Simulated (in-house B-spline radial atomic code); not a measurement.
The outermost shell (largest non-relativistic mean radius) with and without relativity; Dirac values are averaged over j. Computed with a B-spline radial code for spherical atoms: non-relativistic Hartree-Fock and Dirac-Hartree-Fock, averages of the configuration (point nuclei without relativity, finite nuclei with it).

For ions that NIST doesn't list, the configuration is carried over from the isoelectronic series.

```
 ion      configuration  outermost shell  radius non-relativistic (bohr)  radius Dirac (bohr)  radius change (%)  level non-relativistic (eV)  level Dirac (eV)  spin-orbit splitting (eV)
 N2+       [He] 2s2 2p1               2s                          1.1788                1.178          -0.071939                      -56.383           -56.423                          -
Ar2+       [Ne] 3s2 3p4               3p                          1.4753               1.4741          -0.076256                      -42.179           -42.176                    0.23041
Kr2+  [Ar] 3d10 4s2 4p4                ?                               ?                    ?                  ?                            ?                 ?                          ?
Es2+          [Rn] 5f11               6p                          1.7511               1.6098            -8.0697                      -41.071           -46.686                     15.402
Ds2+  [Rn] 5f14 6d6 7s2                ?                               ?                    ?                  ?                            ?                 ?                          ?
Rg2+  [Rn] 5f14 6d7 7s2               7s                          2.9192               2.2974              -21.3                      -22.612           -30.601                          -
```

Task: Fill in the row of Kr2+.

Result: outermost shell: 4p; radius non-relativistic (bohr): 1.7563; radius Dirac (bohr): 1.7479; radius change (%): -0.47579; level non-relativistic (eV): -36.609; level Dirac (eV): -36.681; spin-orbit splitting (eV): 0.82771.

Task: Fill in the row of Ds2+.

Result: outermost shell: 7s; radius non-relativistic (bohr): 2.9752; radius Dirac (bohr): 2.368; radius change (%): -20.408; level non-relativistic (eV): -22.159; level Dirac (eV): -29.425.

Time and hardware: 12 timed runs behind this needed 0.03 to 2.3 s of wall time each (median 0.46 s), on one thread (processor not recorded).
